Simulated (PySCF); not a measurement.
ClFSn, singlet, geometry from GFN2-xTB (such geometries of metal compounds can be far from the true shape) (core potentials on Sn); M062X/def2-SVP, TDA run with PySCF.

A correct input:

Input for PySCF:
```python
from pyscf import gto, scf, dft, tdscf

mol = gto.Mole()
mol.atom = '''
    Sn    0.175597    0.133943    0.498791
    F     1.018492    1.490590   -0.831343
    Cl   -1.055664   -1.183087   -1.026909
'''
mol.basis = 'def2-svp'
mol.ecp = {'Sn': 'def2-svp'}
mol.charge = 0
mol.spin = 0
mol.verbose = 4
mol.build()

mf = dft.RKS(mol)
mf.xc = 'm062x'
mf.kernel()
td = mf.TDA()
td.nstates = 5
td.kernel()
td.analyze(verbose=3)
```

It converges to -774.08730 Eh.

Edit:
```diff
 td.nstates = 5
+td.max_cycle = 1
 td.kernel()
```

Q: What does the program do after this edit?

A: td.max_cycle is too small. The run doesn't converge: `TD-SCF states [0, 1, 2, 3, 4] not converged.`.

Edit:
```diff
 '''
-mol.basis = 'def2-svp'
-mol.ecp = {'Sn': 'def2-svp'}
+mol.basis = 'sto-3g'
 mol.charge = 0
```

Q: What happens when this is run?

A: A minimal basis was used for excited states. The run ends without an error and gives excitation energies of 3.36, 4.44, 5.21, 5.59, 6.15 eV, where the correct input gives 4.33, 5.19, 5.75, 6.27, 6.50 eV.

Edit:
```diff
 td.nstates = 5
+td.analyze()
 td.kernel()
```

Q: What happens when this is run?

A: td.analyze() was called ahead of td.kernel(). The run stops with an error: `TypeError: unsupported operand type(s) for *: 'NoneType' and 'float'`.
